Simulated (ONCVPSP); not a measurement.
Cf, ONCV: configuration errors across variants

```
Element                 : californium
Generator               : ONCVPSP 4.0.1
Type                    : optimised norm-conserving Vanderbilt (ONCV)
Functional              : PBEsol
Relativity              : fully relativistic
Frozen core             : [Xe] 4f14 5d10
Valence charge          : 20
Reference configuration : 5f10 6s2 6p6 7s2
Partial waves           : 6s+7s: rc 2.20 bohr, ncon 4, nbas 8, qcut 6.4 1/bohr, 2 projectors; 6p: rc 1.65 bohr, ncon 4, nbas 7, qcut 5.4 1/bohr, 3 projectors, debl 1.6 Ha; d scattering state at 0.23 Ha: rc 1.90 bohr, ncon 4, nbas 9, qcut 5.9 1/bohr, 2 projectors, debl 0.5 Ha; 5f: rc 1.15 bohr, ncon 5, nbas 8, qcut 9.2 1/bohr, 1 projector
Local potential         : polynomial inside 0.95 bohr (lpopt 1, dvloc0 0 Ha)
Core correction         : Teter function, fcfact 4.75, rcfact 1.45
```

Open shells are filled in proportion to 2j + 1.

In the d channel the program set the typed energies aside and used 0.050, 0.550 Ha (j = l + 1/2; the other j can differ).

All-electron excitation energies from the reference (eV): (1) 5f10 6s2 6p6 7s1 6.641; (2) 5f10 6s2 6p6 7s0 18.903; (3) 5f10 6s2 6p6 7s0 7p2 6.705.

A true bound ghost makes a file unfit for plane-wave use even where its test errors are small: the radial tests pick states by their node count and pass the ghost by.

Errors AE − PS in meV (a dash: test not solved or not reliable):

```tsv
change	(1)	(2)	(3)	bound ghosts	GHOST(+) flags above zero
base	+0.8	+1.5	+0.6	s	p3/2, d5/2, p1/2, d3/2
core correction Teter function, fcfact 4.75, rcfact 0.94	+0.9	+2.3	+1.2	s	p3/2, d5/2, p1/2, d3/2
core correction Teter function, fcfact 4.75, rcfact 1.12	+0.9	+2.3	+1.2	s	p3/2, d5/2, p1/2, d3/2
core correction Teter function, fcfact 4.75, rcfact 1.24	+0.9	+2.2	+1.1	s	p3/2, d5/2, p1/2, d3/2
core correction Teter function, fcfact 4.75, rcfact 1.44	+0.8	+1.6	+0.6	s	p3/2, d5/2, p1/2, d3/2
core correction Teter function, fcfact 4.75, rcfact 1.62	+0.6	-0.5	-0.6	s	p3/2, d5/2, p1/2, d3/2
core correction Teter function, fcfact 4.75, rcfact 1.88	-1.7	-25	-14	s	p3/2, d5/2, p1/2, d3/2
core correction Teter function, fcfact 4.75, rcfact 2.04	-7.8	-82	-40	s	p3/2, d5/2, p1/2, d3/2
```

Give the same row for: core correction Teter function, fcfact 4.75, rcfact 1.7.

+0.4, -3.2, -2.2; bound ghosts: s; GHOST(+) flags above zero: p3/2, d5/2, p1/2, d3/2.

Run times: 8 timed runs behind this needed 11 s of wall time each, on one thread (processor not recorded).
